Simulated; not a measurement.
A set of 12 reactions (ligand exchange), with CCSD(T)/CBS values in kJ/mol:

| reaction | ΔE |
| --- | --- |
| `Cl[SiH](Cl)[O][GeH3]` + `NCS` → `SC[NH][GeH3]` + `O[SiH](Cl)Cl` | 30.7 |
| `C[SiH2][SiH2]CF` + `O[SiH3]` → `FC[SiH2]O[SiH3]` + `C[SiH3]` | -112.2 |
| `OC(F)([SiH3])Cl` + `[OH][Ga]([OH])[F]` → `[OH][Ga]([F])[O][SiH3]` + `OC(F)Cl` | -121.7 |
| `CCB(N)Br` + HBr → `NB(Br)Br` + `CC` | -67.1 |
| `O[SiH2][CH2][SbH2]` + `OC(O)Cl` → `OC(Cl)[O][SbH2]` + `C[SiH2]O` | -19.0 |
| `N[SiH]([GaH2])BF` + `[SiH3]N[SiH3]` → `[SiH3][N]([SiH3])[GaH2]` + `N[SiH2]BF` | -50.5 |
| `[SiH3]OB(Cl)O[SiH3]` + `NB(O)F` → `OB(F)N[SiH3]` + `OB(Cl)O[SiH3]` | 34.2 |
| `C=CB(C)N` + HBr → `CB(N)Br` + `C=C` | -72.7 |
| `C[CH](C)[In]([OH])[CH](C)C` + H₂S → `C[CH](C)[In]([OH])[SH]` + `CCC` | -126.8 |
| `BN([SiH2][SiH3])[SiH2]Cl` + `O[SiH](F)[SeH]` → `F[SiH]([SeH])O[SiH3]` + `BN([SiH3])[SiH2]Cl` | -101.4 |
| `CCN([SiH3])C(C)(C)C` + `[OH][Sc]([OH])[Cl]` → `[OH][Sc]([Cl])[O][SiH3]` + `CCNC(C)(C)C` | -70.5 |
| `N[SiH2]CBO` + `[NH2][GeH2][NH2]` → `N[SiH2][NH][GeH2][NH2]` + `CBO` | -68.7 |

Computed with an electronic-structure code on PBE0-D4/def2-TZVP structures; ΔE is electronic, products minus reactants. CCSD(T)/CBS adds triple-zeta CCSD(T) − MP2 to the extrapolated MP2 energy (def2 sets, frozen cores). This one scheme is used for every species. DFT in def2-TZVPP. B3LYP here is the variant with VWN-RPA as its local correlation; programs differ in this. Elements past krypton have def2 core potentials. For Br, Ga, Ge, In, Sb, Sc, Se outer-core shells are correlated without core-valence functions, which leaves a few kJ/mol of doubt a bond. Scalar relativity is left out up to krypton. Each species was taken in one conformer, which may not be the lowest.

(1) Give the mean, mean absolute and largest difference (level minus CCSD(T)/CBS, kJ/mol) for: PBE-D4, r2SCAN-D4, B3LYP-D4, ωB97X-V, ωB97M-V, B2PLYP, PBE, r2SCAN, HF/def2-TZVPP, MP2/def2-TZVPP, CCSD(T)/def2-TZVPP, SCS-MP2/def2-QZVPP, HF/CBS(def2), MP2/CBS(def2). (Best estimate.)

The largest T1 diagnostic in the set is 0.015, for `[OH][Sc]([OH])[Cl]` (customary mark 0.02).

CCSD(T)/CBS is a level of theory with its own doubt, and the functionals carry their triple-zeta basis error, so these figures describe this set and don't rank the functionals.

Results:

(1) Computed: 
| level | mean | mean absolute | largest |
| --- | --- | --- | --- |
| PBE-D4 | 8.3 | 11.5 | 30.5 |
| r2SCAN-D4 | 1.2 | 4.6 | 11.5 |
| B3LYP-D4 | 0.4 | 3.2 | 9.7 |
| ωB97X-V | 0.6 | 3.0 | -6.8 |
| ωB97M-V | 0.7 | 2.7 | 6.5 |
| B2PLYP | -3.2 | 4.3 | -9.3 |
| PBE | 6.3 | 11.5 | 28.6 |
| r2SCAN | 0.5 | 5.0 | 12.3 |
| HF/def2-TZVPP | -13.5 | 17.1 | -34.0 |
| MP2/def2-TZVPP | -2.1 | 4.1 | -8.6 |
| CCSD(T)/def2-TZVPP | 0.1 | 1.5 | -3.9 |
| SCS-MP2/def2-QZVPP | -4.6 | 5.4 | -13.5 |
| HF/CBS(def2) | -14.3 | 18.3 | -34.8 |
| MP2/CBS(def2) | -2.3 | 3.5 | -7.0 |

Wall times of runs on species here (2 to 25 atoms): PBE-D4/def2-TZVPP single point (47 runs), 0.2 to 16 s each on 2 to 4 threads, plus one NVIDIA H100 GPU for 6 of the runs; r2SCAN-D4/def2-TZVPP single point (47 runs), 0.45 to 10 s each on 2 to 4 threads, plus one NVIDIA H100 GPU for 6 of the runs; B97M-V/def2-TZVPP single point (42 runs), 0.55 to 28 s each on 2 to 4 threads, plus one NVIDIA H100 GPU for 3 of the runs; CCSD(T)/def2-QZVPP single point (7 runs), 6.5 s to 4.8 min each on 2 threads, plus one NVIDIA H100 GPU for 4 of the runs; PBE0-D4/def2-TZVP relaxation (47 runs), 0.6 s to 2.9 min each on 2 to 4 threads, plus one NVIDIA H100 GPU for 6 of the runs; PBE0-D4/def2-TZVP vibrational analysis (38 runs), 2.9 s to 5 min each on 2 to 4 threads. They ran on various AMD EPYC, Arm Neoverse and Intel Xeon processors (where recorded). Some hosts and some GPUs were shared, and the program was a development build.
